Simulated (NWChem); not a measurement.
|  | SMILES | formula | geometry optimised at |
|---|---|---|---|
| A | NB(Br)Br | BNH2Br2 | PBE-D3(BJ)/def2-SVP |
| B | FBBr | BHBrF | PBE0/def2-SVP |
| C | C=C(F)Br | C2H2BrF | PBE0/def2-SVP |
| D | [F][Al]([SH])[Cl] | AlHSClF | PBE0/def2-SVP |

Task: Rank by dipole moment, lowest first, as NWChem gives it at PBE/3-21G. Flexible species stand in one conformer each, which need not be the lowest.

Result: B (0.50 D), C (0.98 D), D (1.91 D), A (3.35 D)
